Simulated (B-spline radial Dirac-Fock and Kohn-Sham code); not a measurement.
**Magnetic form factor of the 4d shell of Md⁵⁹⁺**

System: Md⁵⁹⁺ in the configuration [Kr] 4d6.

Calculated with an atomic code on a B-spline grid, using Dirac-Fock densities. ⟨j_K⟩ is the integral of the 4d radial density with the spherical Bessel function j_K(4πsr), s = sin θ/λ.

```
s (Å⁻¹)    ⟨j0⟩    ⟨j2⟩    ⟨j4⟩
      0  1.0000  0.0000  0.0000
   0.05  0.9984  0.0006  0.0000
    0.1  0.9937  0.0025  0.0000
   0.15  0.9860  0.0056  0.0000
    0.2  0.9752  0.0099  0.0000
   0.25  0.9615  0.0153  0.0001
    0.3  0.9449  0.0218  0.0002
   0.35  0.9257  0.0293  0.0003
    0.4  0.9039  0.0377  0.0005
   0.45  0.8798  0.0469  0.0008
    0.5  0.8535  0.0569  0.0013
    0.6  0.7952  0.0785  0.0025
    0.7  0.7307  0.1015  0.0045
    0.8  0.6619  0.1250  0.0073
    0.9  0.5907  0.1480  0.0111
      1  0.5189  0.1697  0.0159
    1.1  0.4481  0.1891  0.0217
    1.2  0.3800  0.2057  0.0286
    1.4  0.2564  0.2284  0.0451
    1.6  0.1555  0.2358  0.0639
```

Radial moments of the shell: ⟨r²⟩ = 0.08513, ⟨r⁴⟩ = 0.01058, ⟨r⁶⟩ = 0.001717 in powers of bohr.
